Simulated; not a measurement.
Results of a calculation; reference values are marked as such.
Cm4+, configuration [Rn] 5f6. Code: a radial shooting solver on a logarithmic mesh with Libxc functionals. Model: scalar-relativistic Kohn-Sham, LDA (Slater exchange, Perdew-Wang correlation), spin-unpolarised, spherical densities, point nucleus.

Unscreened Slater integrals over Kohn-Sham orbitals (eV).

F0(5f,5f): 21.536
F2(5f,5f): 10.785
F4(5f,5f): 7.0611
F6(5f,5f): 5.1897
F0(5f,6p): 17.209
F2(5f,6p): 7.6954
G2(5f,6p): 4.9646
G4(5f,6p): 3.7089
F0(5f,6s): 19.626
G3(5f,6s): 6.1821
F0(5f,5d): 24.898
F2(5f,5d): 11.950
F4(5f,5d): 7.7381
G1(5f,5d): 14.287
G3(5f,5d): 8.8456
G5(5f,5d): 6.3205
F0(6p,6p): 15.262
F2(6p,6p): 8.3972
F0(6p,6s): 16.582
G1(6p,6s): 10.332
F0(6p,5d): 18.540
F2(6p,5d): 6.2641
G1(6p,5d): 1.8159
G3(6p,5d): 1.7511
F0(6s,6s): 18.524
F0(6s,5d): 21.747
G2(6s,5d): 3.7764
F0(5d,5d): 30.484
F2(5d,5d): 16.134
F4(5d,5d): 11.007

Derived for the open shells (J is the average intra-shell exchange parameter used in DFT+U). 5f: F4/F2 = 0.655, F6/F2 = 0.481, J = (286 F2 + 195 F4 + 250 F6)/6435 = 0.8949 eV.

The run behind this took 0.17 s on one thread (processor not recorded).
